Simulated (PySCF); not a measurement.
# A survey of 33S NMR shifts

Level of theory: geometry: GFN2-xTB, PBE0/pcSseg-1 with gauge-including orbitals, in PySCF (non-relativistic Hamiltonian, equivalent nuclei averaged, no solvent, one computed conformer).

Shieldings were converted by a linear fit to measured shifts: 33S: δ = 158.28 − 0.937σ (rms 33.3 ppm, 20 shifts vs sulfate, solution or neat liquid). Occasional misses reach two or three times the rms, and more in compound classes unlike the fitted ones.

(1) Give the 33S shifts of `C#C[C@H]1[SiH2][C@H](S(C)(=O)=O)[SiH2]1`, `C#C[C@@]1([S@@](C)=O)C[SiH2]O[SiH2]1`, `O[Si@@H](Cc1ccco1)[SiH2]S`, `C#CC(=O)OCS[SiH2]C[SiH3]`.

(2) Match the shifts 37, -30, -101, -159, -470, -556 ppm to `C#C[C@H]1[SiH2][C@@H](S(C)(=O)=O)[SiH2]1`, `C#C[C@@]1([S@](C)=O)C[SiH2]O[SiH2]1`, `[SiH3]O[SiH2]OCc1cccs1`, `O[SiH2]SC[SiH2]c1ccco1`, `[SiH3][C@H](O[SiH2]S)c1ccco1`, `[SiH3]OCc1cscc1O[SiH3]`.

Answers

(1) 
```tsv
compound	environment	δ (ppm)
C#C[C@H]1[SiH2][C@H](S(C)(=O)=O)[SiH2]1	sulfone sulfur	-28
C#C[C@@]1([S@@](C)=O)C[SiH2]O[SiH2]1	sulfoxide sulfur	16
O[Si@@H](Cc1ccco1)[SiH2]S	sulfur bonded to Si, H	-600
C#CC(=O)OCS[SiH2]C[SiH3]	sulfur bonded to C, Si	-397
```

(2) 37: C#C[C@@]1([S@](C)=O)C[SiH2]O[SiH2]1 (sulfoxide sulfur); -30: C#C[C@H]1[SiH2][C@@H](S(C)(=O)=O)[SiH2]1 (sulfone sulfur); -101: [SiH3]O[SiH2]OCc1cccs1 (aromatic ring sulfur); -159: [SiH3]OCc1cscc1O[SiH3] (aromatic ring sulfur); -470: O[SiH2]SC[SiH2]c1ccco1 (sulfur bonded to C, Si); -556: [SiH3][C@H](O[SiH2]S)c1ccco1 (sulfur bonded to Si, H).

Timing: 10 timed runs behind this (PBE0/pcSseg-1 NMR shielding; inputs of 20 atoms) took 65 s to 2.2 min of wall time each (median 1.8 min), on one thread of Arm Neoverse N1 or Arm Neoverse V1. The hosts were shared, so the times are rough.
